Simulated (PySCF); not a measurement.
Ionisation energy of Rn⁺ by level of theory

Rn⁺ [Xe] 4f14 5d10 6s2 6p5 (2P) → Rn²⁺ [Xe] 4f14 5d10 6s2 6p4 (3P), as a difference of total energies. All numbers are calculated (PySCF 2.14, the spin-free X2C one-electron Hamiltonian (Gaussian nucleus), in x2c-QZVPPall). The calculations carry no spin-orbit coupling.

```json
{"method": "UHF", "ionisation energy (eV)": "18.839"}
{"method": "PW91", "ionisation energy (eV)": "19.903"}
{"method": "revPBE", "ionisation energy (eV)": "19.729"}
```

Spin-orbit coupling is strong in these open shells (close to jj coupling). The scalar numbers leave it out and a first-order estimate fails, so it can dominate the gap to the real levels.

For comparison: 18.99 ± 0.06 eV (theoretical estimate listed by NIST; NIST Atomic Spectra Database, ionization energies).
